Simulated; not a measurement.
The numbers below are computed, except where a source is named.
Zr4+, configuration [Kr]. Level of theory: scalar-relativistic Kohn-Sham, B86b exchange with PBE correlation, spin-polarised, spherical densities, point nucleus (a radial shooting solver on a logarithmic mesh with Libxc functionals).

X-ray form factor f0, the Fourier transform of the density (f0(0) = 36):

sin(theta)/lambda (1/angstrom),f0 (electrons)
0.05,35.642
0.1,34.622
0.15,33.081
0.2,31.211
0.25,29.206
0.3,27.226
0.4,23.706
0.5,20.911
0.6,18.663
0.8,14.963
1,11.877
1.25,9.018
1.5,7.247
2,5.554

The calculation behind this took 0.28 s (wall time) on one thread of Intel Xeon Platinum 8259CL. The host was shared, so the time is rough.
